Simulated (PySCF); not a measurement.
# Continuum solvent and chemical shifts

Structure with atom numbers: `[CH2:1]=[CH:2][CH2:3]/[CH:4]=[C:5]1\[CH2:6][C@@H:7]([C:8]#[N:9])\[C:10]1=[CH:11]/[F:12]` (H(Xn): hydrogen on atom n). Ha(C1) is cis to C3; Ha(C6) is cis to C8 on the ring; Ha(C3) is pro-R; Hb(C3) is pro-S; Hb(C1) is trans to C3; Hb(C6) is trans to C8 on the ring.

GIAO PBE0/pcSseg-1 in PySCF 2.14.0 with density-fitted response routines on one PBE0-D3(BJ)/def2-SVP conformer, non-relativistic, equivalent nuclei averaged. Solvents enter as an IEF-PCM continuum (tetrahydrofuran with ε = 7.4, acetone with ε = 20.5) around the gas-phase geometry. Shifts are referred to TMS, CFCl3 computed in the same medium.

In tetrahydrofuran, δ in ppm: C11 155.0, C2 147.3, C5 138.2, C4 132.0, C8 129.8, C10 125.7, C1 125.2, C3 38.8, C6 35.2, C7 23.1, F12 -129.6, H(C11) 7.45, H(C2) 5.86, H(C4) 5.80. Dipole moment 6.02 D.

Problem. How does each δ change in the more polar medium?

Solution. 
| atoms | environment | Δδ, acetone |
| --- | --- | --- |
| C11 | alkene CH | +0.3 |
| C2 | alkene CH | +0.5 |
| C5 | fully substituted alkene carbon | +0.2 |
| C4 | alkene CH | +0.3 |
| C8 | nitrile carbon | +0.9 |
| C10 | fully substituted alkene carbon | +0.1 |
| C1 | terminal =CH2 carbon | 0.0 |
| C3 | allylic sp3 CH2 | +0.1 |
| C6 | allylic sp3 CH2 | +0.2 |
| C7 | allylic sp3 CH | +0.1 |
| F12 | vinylic fluorine | -0.7 |
| H(C11) | hydrogen on an alkene CH | +0.04 |
| H(C2) | hydrogen on an alkene CH | +0.03 |
| H(C4) | hydrogen on an alkene CH | +0.03 |

Changes are relative to tetrahydrofuran. The dipole moment becomes 6.18 D in acetone.

Problem. Which nuclei move most (in ppm), and what does the model miss?

Solution. C8 (nitrile carbon, +0.9 ppm) in acetone. A continuum only polarises the solute; specific hydrogen bonds, the anisotropy of aromatic solvents and changes of geometry or conformer are outside it.

Time and hardware: of two timed runs behind this (PBE0/pcSseg-1 NMR shielding; inputs of 22 atoms), the shorter took 93 s of wall time and the longer 98 s, on one thread (processor not recorded).
